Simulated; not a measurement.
Pb III, 80 electrons, occupied as [Hg] (the NIST ground configuration). Method: scalar-relativistic Kohn-Sham, PBEsol, spin-unpolarised, spherical densities, finite nucleus; Fermi nuclear charge, rms radius 5.5012 fm; computed with a radial shooting solver on a logarithmic mesh with Libxc functionals.

Local quantities along the radius. ELF = 1/(1 + alpha^2) is the electron localisation function; alpha = (tau - tau_W)/tau_unif compares the Pauli kinetic energy density with that of the uniform gas. tau is taken from the large components.

```
   r/bohr * ELF (the largest magnitude, 0.999, reaches the edge; | marks zero)
 0.001482 |                                                      *
 0.001993 |                                                      *
  0.00268 |                                                      *
 0.003603 |                                                      *
 0.004844 |                                                      *
 0.006512 |                                                     *
 0.008755 |                                                    *
  0.01177 |                                               *
  0.01595 |                               *
  0.02145 |                  *
  0.02884 |                      *
  0.03877 |                                    *
  0.05213 |                                       *
  0.07008 |                           *
  0.09422 |                   *
   0.1267 |                                  *
   0.1703 |                                    *
    0.229 |               *
   0.3079 |                             *
   0.4139 |                                      *
   0.5565 |                       *
   0.7482 |                    *
    1.006 |                                   *
    1.352 |                              *
    1.818 |                     *
    2.445 |                   *
    3.287 |               *
    4.419 |      *
    5.941 |*
```

On this mesh the ELF has minima near r = 0.025, 0.094, 0.23, 0.65 bohr, which separate the shells, and maxima near 0.045 (0.73), 0.15 (0.71), 0.41 (0.71), 1.0 (0.66).

Self-consistent cycle (total energy in hartree, residual of the potential): 1: -20848.59546, 2e+01; 2: -20866.24486, 8e+00; 3: -20869.84188, 9e-01; 4: -20869.67477, 8e-01; 5: -20869.73545, 3e-02; 6: -20869.74172, 1e-02; 7: -20869.74177, 6e-03; 8: -20869.74181, 2e-03; 9: -20869.74181, 7e-05; 10: -20869.74181, 4e-05; 11: -20869.74181, 6e-06; 12: -20869.74181, 8e-07; 13: -20869.74181, 1e-08.

The run behind this took 0.13 s (wall time) on one thread (processor not recorded).
